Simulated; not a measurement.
Bi16+, 67 electrons, occupied as [Kr] 4d10 4f14 5s2 5p4.75 6s0.25 (fractional occupations, a model configuration). Method: Dirac Kohn-Sham, PBE, spin-unpolarised, spherical densities, finite nucleus; open shells fill j = l - 1/2 first; Fermi nuclear charge, rms radius 5.5211 fm; computed with a radial shooting solver on a logarithmic mesh with Libxc functionals.

Normalised radial functions P(r) = r R(r) (large component), r in bohr:

r	4d5/2	4f5/2
0.001227	0.0000	0.0000
0.001417	0.0001	0.0000
0.001624	0.0001	0.0000
0.001875	0.0001	0.0000
0.002148	0.0002	0.0000
0.002481	0.0003	0.0000
0.002842	0.0004	0.0000
0.003283	0.0006	0.0000
0.003791	0.0009	0.0000
0.004343	0.0013	0.0000
0.005016	0.0020	0.0000
0.005747	0.0029	0.0000
0.006637	0.0044	0.0001
0.007665	0.0065	0.0001
0.008781	0.0094	0.0001
0.01014	0.0138	0.0002
0.01162	0.0197	0.0004
0.01342	0.0287	0.0006
0.0155	0.0415	0.0011
0.01775	0.0582	0.0017
0.0205	0.0826	0.0028
0.02349	0.1138	0.0045
0.02713	0.1577	0.0072
0.03108	0.2119	0.0114
0.0359	0.2848	0.0182
0.04146	0.3755	0.0287
0.0475	0.4775	0.0437
0.05485	0.6001	0.0672
0.06284	0.7236	0.0994
0.07258	0.8511	0.1478
0.08382	0.9569	0.2152
0.09603	1.0153	0.3003
0.1109	1.0062	0.4168
0.1271	0.9065	0.5533
0.1467	0.6861	0.7243
0.1681	0.3664	0.9047
0.1942	-0.0708	1.1040
0.2242	-0.5639	1.2933
0.2569	-1.0194	1.4430
0.2967	-1.4174	1.5486
0.3399	-1.6545	1.5812
0.3925	-1.7236	1.5360
0.4533	-1.6104	1.4120
0.5194	-1.3748	1.2363
0.5998	-1.0530	1.0106
0.6872	-0.7425	0.7844
0.7936	-0.4589	0.5564
0.9166	-0.2497	0.3609
1.05	-0.1232	0.2179
1.213	-0.0497	0.1135
1.389	-0.0178	0.0539
1.605	-0.0049	0.0209
1.838	-0.0011	0.0072
2.123	-0.0002	0.0019
2.452	0.0000	0.0004
2.809	0.0000	0.0001
3.244	0.0000	0.0000
3.717	0.0000	0.0000
4.293	0.0000	0.0000

4d5/2: eigenvalue -745.46 eV, 1 radial node at r = 0.190 bohr, <r> = 0.424 bohr, 90 % of the charge inside 0.629 bohr. 4f5/2: eigenvalue -480.43 eV, 0 radial nodes, <r> = 0.428 bohr, 90 % of the charge inside 0.672 bohr.

Time and hardware: the run behind this took 0.14 s on one thread (processor not recorded).
